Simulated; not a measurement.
Species: Th XXXVII. Configuration: [Kr] 4d10 4f8.

Method: scalar-relativistic Kohn-Sham, PBE, spin-polarised, spherical densities, finite nucleus; open shells are filled with parallel spins first (spin-orbit coupling, left out, can overturn this in heavy ions); Fermi nuclear charge, rms radius 5.7848 fm; computed with a radial shooting solver on a logarithmic mesh with Libxc functionals.

Energy parts (eV):
part                       energy
total                  -700318.14
kinetic                 818202.13
electron-nucleus      -1695137.19
Hartree                 187557.68
exchange-correlation    -10940.77

Orbitals (lengths in bohr, moments of r in powers of bohr; <r^-3> diverges for s and p1/2; r(max) is where P^2 peaks; r(90%) holds 90 % of the orbital's charge):
orbital  occ.  eigenvalue (eV)  r(90%)  <r^-3>      <r^2>    r(max)
1s up       1        -111215.7  0.0261       -  0.0002786  0.008453
1s down     1        -111215.7  0.0261       -  0.0002786  0.008453
2s up       1        -21679.97  0.0924       -   0.004172   0.04996
2s down     1        -21679.66  0.0924       -   0.004172   0.04996
2p up       3        -18367.65  0.0897   43300   0.003687   0.04242
2p down     3        -18367.38  0.0897   43310   0.003687   0.04242
3s up       1        -6388.053   0.224       -    0.02659    0.1411
3s down     1        -6379.625   0.223       -    0.02655    0.1410
3p up       3        -5461.000   0.233   10480    0.02821    0.1432
3p down     3        -5452.143   0.233   10510    0.02815    0.1431
3d up       5        -4630.751   0.219    1188    0.02341    0.1169
3d down     5        -4623.935   0.219    1191    0.02334    0.1168
4s up       1        -2479.967   0.458       -     0.1167    0.3099
4s down     1        -2467.853   0.459       -     0.1170    0.3101
4p up       3        -2163.176   0.490    2994     0.1321    0.3280
4p down     3        -2151.905   0.491    2976     0.1325    0.3282
4d up       5        -1841.718   0.509   320.8     0.1380    0.3274
4d down     5        -1830.520   0.510   318.3     0.1386    0.3277
4f up       7        -1513.381   0.497   75.85     0.1243    0.2775
4f down     1        -1500.371   0.500   75.47     0.1253    0.2783

The highest occupied level is 4f down at -1500.4 eV. The spin density at the nucleus is -94.3 e/bohr^3 (1s 0.3, 2s -20.5, 3s -195.2, 4s 121.1). Spin moment in Bohr magnetons: 6. The density falls to 0.001 e/bohr^3 at r = 1.05 bohr. For comparison, the ionisation energy in NIST's Atomic Spectra Database is 1530 eV (theoretical). In exact Kohn-Sham theory the highest level is minus the ionisation energy, but local and semilocal functionals leave it too shallow, through self-interaction and a potential that decays too fast; potentials with the right tail come closer. The electron density at the nucleus is 5.719e+06 e/bohr^3 (large components only). Summed over all electrons, <r^2> = 3.893 bohr^2, which gives a Langevin (diamagnetic) susceptibility term of -3.08 x 10^-6 cm^3/mol.

Time and hardware: the calculation behind this took 0.21 s of wall time on one thread (processor not recorded).
